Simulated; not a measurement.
Compare A (`COC[SeH]`) with its isomer B (`CC(O)[SeH]`).

Gas-phase electronic energies from the program, PBE0-D4/def2-TZVP geometries. CCSD(T)/CBS is the MP2 limit (def2-TZVPP, def2-QZVPP) plus CCSD(T) − MP2 in def2-TZVPP, frozen cores. DFT in def2-TZVPP. B3LYP here is the variant with VWN-RPA as its local correlation; programs differ in this. For Se outer-core shells are correlated without core-valence functions, which leaves a few kJ/mol of doubt a bond. Scalar relativity is left out up to krypton. One conformer a species, not always the lowest.

A:

```xyz
10

C     0.5631   -0.8401   -0.8754
O    -0.4838    0.0921   -0.9692
C    -0.5735    0.9473    0.1092
Se   -1.2004    0.1322    1.8024
H     0.4023   -1.5293   -0.0381
H     0.5752   -1.4038   -1.8071
H     1.5310   -0.3372   -0.7446
H     0.3786    1.4395    0.3346
H    -1.3277    1.6956   -0.1278
H     0.1351   -0.1965    2.3161
```

B:

Z-matrix (Å, degrees):
```
C
C 1 1.511
H 1 1.090 2 111.1
H 1 1.097 2 110.0 3 119.7
H 1 1.092 2 110.5 3 -120.9
O 2 1.406 1 112.3 3 -179.7
Se 2 1.956 1 112.6 3 57.8
H 2 1.098 1 110.2 3 -55.7
H 6 0.963 2 107.9 1 46.9
H 7 1.469 2 94.2 1 53.8
```

(1) Which is lower in electronic energy at CCSD(T)/CBS, and by how much? (Best estimate.)

(2) Give E(B) − E(A) in kcal/mol with B3LYP, B2PLYP, PBE-D4, HF/def2-TZVPP, PBE0-D4, ωB97M-V, CCSD/def2-TZVPP. (Estimate.)

Largest T1 diagnostic: 0.010.

## Answers

(1) The program gave: B, by 10.6 kcal/mol.

(2) Computed: B3LYP -7.7, B2PLYP -8.7, PBE-D4 -8.3, HF/def2-TZVPP -8.0, PBE0-D4 -9.2, ωB97M-V -9.8, CCSD/def2-TZVPP -9.9. None reverses the order clearly.

From PBE to PBE0 (25 % exact exchange), in def2-TZVPP and without D4, E(B) − E(A) moves by −1.0 kcal/mol. In def2-TZVPP, CCSD(T) changes the Hartree–Fock value by −1.8 kcal/mol (the triples alone add +0.1 kcal/mol) and MP2 changes it by −2.9 kcal/mol.

Wall-clock times of runs on species here (10 atoms): PBE-D4/def2-TZVPP single point (2 runs), 1.8 to 1.9 s each; PBE0-D4/def2-TZVPP single point (2 runs), 1.9 to 2.2 s each; wB97M-V/def2-TZVPP single point (2 runs), 8.5 s each; MP2/def2-QZVPP single point (2 runs), 16 s each; PBE0-D4/def2-TZVP relaxation (2 runs), 16 to 23 s each; CCSD(T)/def2-TZVPP single point (2 runs), 1.8 min each. They ran on 4 threads of Arm Neoverse V2. The hosts were shared, so the times are rough. The program was a development build.
